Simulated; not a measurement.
Computed with an electronic-structure code on PBE0-D4/def2-TZVP structures; ΔE is electronic, products minus reactants. CCSD(T)/CBS adds triple-zeta CCSD(T) − MP2 to the extrapolated MP2 energy (def2 sets, frozen cores). This one scheme is used for every species. For Ga, Ge outer-core shells are correlated without core-valence functions, which leaves a few kJ/mol of doubt a bond. Scalar relativity is left out up to krypton.

Reaction (cleavage of the Ga–Ge bond): `C#[C][GeH2][GaH2]` + `[OH][AlH2]` → `[AlH2][O][GaH2]` + `C#[C][GeH3]`

`C#[C][GeH2][GaH2]`:

Cartesian coordinates in Å:
```
C 2.191 0.265 1.183
C 1.212 -0.289 0.743
Ge -0.382 -1.024 -0.008
Ga -1.449 0.940 -1.008
H 3.061 0.734 1.579
H 0.047 -2.119 -1.000
H -1.162 -1.686 1.141
H -2.419 1.825 -0.148
H -1.100 1.354 -2.482
```

`[OH][AlH2]`:

```xyz
5

O     0.843   -0.842    0.245
Al   -0.434    0.180   -0.202
H     1.588   -0.554    0.770
H    -0.424    1.696    0.258
H    -1.574   -0.479   -1.071
```

`[AlH2][O][GaH2]`:

```xyz
7

Al   -1.318    0.612    0.867
O    -0.013    0.008    0.008
Ga    1.364   -0.633   -0.898
H    -2.707   -0.144    0.773
H    -1.114    1.916    1.742
H     2.257   -1.664   -0.139
H     1.531   -0.094   -2.354
```

`C#[C][GeH3]`:

Cartesian coordinates in Å:
```
C -0.257 1.969 0.271
C -0.103 0.785 0.108
Ge 0.141 -1.081 -0.149
H -0.394 3.016 0.415
H 1.581 -1.444 0.233
H -0.851 -1.833 0.745
H -0.117 -1.411 -1.623
```

```csv
species,CCSD(T)/def2-TZVPP energy (Eh)
`C#[C][GeH2][GaH2]`,-4078.06547
`[OH][AlH2]`,-318.97247
`[AlH2][O][GaH2]`,-2243.05445
`C#[C][GeH3]`,-2154.00268
```

Work out ΔE.

ΔE = (-2243.05445) + (-2154.00268) − (-4078.06547) − (-318.97247) = -0.01919 Eh = -12.0 kcal/mol. CCSD(T)/CBS gives -10.8 kcal/mol.

What do rigid-rotor, harmonic-oscillator terms from PBE0-D4/def2-TZVP frequencies (298.15 K, 1 bar) make of the CCSD(T)/CBS value? (Estimate.)

The calculation gave: ΔZPE = -1.1 kcal/mol, ΔH = -12.1 kcal/mol, ΔS = -16 J/(mol·K), ΔG = -11.0 kcal/mol.

Largest T1 diagnostic among the species: 0.015.

From BLYP to BHLYP (50 % exact exchange), in def2-TZVPP and without D4, ΔE moves by −1.7 kcal/mol. At CCSD(T), def2-SVP lies −6.0 kcal/mol from the extrapolated value and def2-TZVPP −1.3 kcal/mol.

Wall times of runs on species here (5 to 9 atoms): PBE0-D4/def2-TZVPP single point (4 runs), 0.7 to 2.7 s each; CCSD(T)/def2-SVP single point (4 runs), 0.51 to 7 s each; PBE0-D4/def2-TZVP relaxation (4 runs), 2.9 to 83 s each; CCSD(T)/def2-TZVPP single point (4 runs), 2.9 s to 2 min each; PBE0-D4/def2-TZVP vibrational analysis (4 runs), 22 s to 2 min each. They ran on 2 to 4 threads of Arm Neoverse V2 (where recorded). Some hosts were shared, so the times are rough. The program was a development build.
